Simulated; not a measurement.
The krypton ion Kr2+, 34 electrons, occupied as [Ar] 3d10 4s1.75 4p4 4d0.25 (fractional occupations, a model configuration). All-electron calculation, scalar-relativistic Kohn-Sham, MS2 meta-GGA, spin-polarised, spherical densities, finite nucleus; open shells are filled with parallel spins first; meta-GGA in the generalised Kohn-Sham scheme; Fermi nuclear charge, rms radius 4.1884 fm. Program: a radial shooting solver on a logarithmic mesh with Libxc functionals.

X-ray form factor f0, the Fourier transform of the density (f0(0) = 34):

sin(theta)/lambda (1/angstrom)  f0 (electrons)
0.05                                    33.519
0.1                                     32.209
0.15                                    30.379
0.2                                     28.354
0.25                                    26.369
0.3                                     24.543
0.4                                     21.443
0.5                                     18.863
0.6                                     16.564
0.8                                     12.624
1                                        9.747
1.25                                     7.563
1.5                                      6.377
2                                        5.060

Timing: the calculation behind this took 0.2 s on one thread of AMD EPYC 7R43. The host was shared with other jobs, which can slow a run.
